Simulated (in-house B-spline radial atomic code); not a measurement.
## One electron outside the [Ar] 3d10 core: No LXXIV (No73+)

Computed with a B-spline radial code for spherical atoms, no-pair Dirac-Coulomb Hamiltonian, finite nucleus. Rungs: frozen-core Dirac-Hartree-Fock (DHF); Brueckner orbitals from the second-order correlation potential; the same with the Coulomb interaction screened by the core and the hole-particle interaction summed; Breit and QED terms from differences of relaxed Dirac-Fock atoms, where computed. Partial waves beyond l = 6 are extrapolated. The tables show a selection of states; those near core-excited levels, with erratic corrections or far from their DHF start are never shown.

Command:
```bash
python run_mb.py task.json out
```
Settings (nuclear radius in fm, box in bohr, cutoff in hartree):
```
basis_form          2
Z                   102
core_configuration  [Ar] 3d10
rms_radius          5.89892
mass_number         259
speed_of_light      137.036
box_radius          2.854
lmax                6
intervals           56
virtual_cutoff      20808.0
```

Cost of the run: 87 s on 1 thread of Arm Neoverse V1, on a shared host.

Removal energies (eV):

```tsv
state	DHF	second order	screened	Breit + QED	final
4s1/2	6221.68	6224.08	6223.99	-13.4	6210.57
4p1/2	6043.57	6046.23	6046.14	-13.1	6033.05
4p3/2	5467.97	5469.92	5469.85	-6.88	5462.97
4d3/2	5217.3	?	?	?	?
4d5/2	5104.74	?	?	?	?
4f5/2	4847.94	4850.14	4850.1	-	-
4f7/2	4812.08	4814.09	4814.04	-	-
5s1/2	3744.82	3746.1	3746.04	-6.13	3739.91
5p1/2	3657.54	3658.96	3658.88	-6.01	3652.87
5p3/2	3382.87	3384.02	3383.97	-3.28	3380.69
```

**Question.** What does correlation do to 4d5/2?

**Answer.** It adds 2.14 eV to the removal energy in second order and 2.073 eV with screening; Breit and QED add -3.47 eV, for a final 5103.34 eV.

**Question.** What does correlation do to 4d3/2?

**Answer.** It adds 2.406 eV to the removal energy in second order and 2.328 eV with screening; Breit and QED add -5.05 eV, for a final 5214.58 eV.

**Question.** How does the lowest state compare with the NIST ionisation energy?

**Answer.** 4s1/2 is bound by 6210.6 eV, without recoil; NIST lists 6210 ± 90 eV (tabulated theory), a difference of +0.57 eV.

Electric-dipole lines from 4s1/2 (reduced matrix elements in atomic units, length form, static core polarisation, sign of DHF taken positive):

```
upper    DHF  + core polarisation  + Brueckner  λ (nm)   A (s⁻¹)
4p1/2  0.195               0.1902       0.1901  6.9844  1.07e+11
```

Magnetic hyperfine constants per unit nuclear g factor (MHz, nucleus as a uniformly magnetised ball; they apply to isotopes with nuclear spin):

```json
{"state": "4s1/2", "DHF": "1.114e+07", "+ core polarisation": "1.143e+07", "+ Brueckner": "1.144e+07"}
{"state": "4p1/2", "DHF": "4.271e+06", "+ core polarisation": "4.384e+06", "+ Brueckner": "4.392e+06"}
{"state": "4p3/2", "DHF": "221100", "+ core polarisation": "229700", "+ Brueckner": "230100"}
{"state": "5s1/2", "DHF": "5.216e+06", "+ core polarisation": "5.335e+06", "+ Brueckner": "5.34e+06"}
{"state": "5p1/2", "DHF": "2.023e+06", "+ core polarisation": "2.07e+06", "+ Brueckner": "2.072e+06"}
{"state": "5p3/2", "DHF": "108100", "+ core polarisation": "110900", "+ Brueckner": "111000"}
```
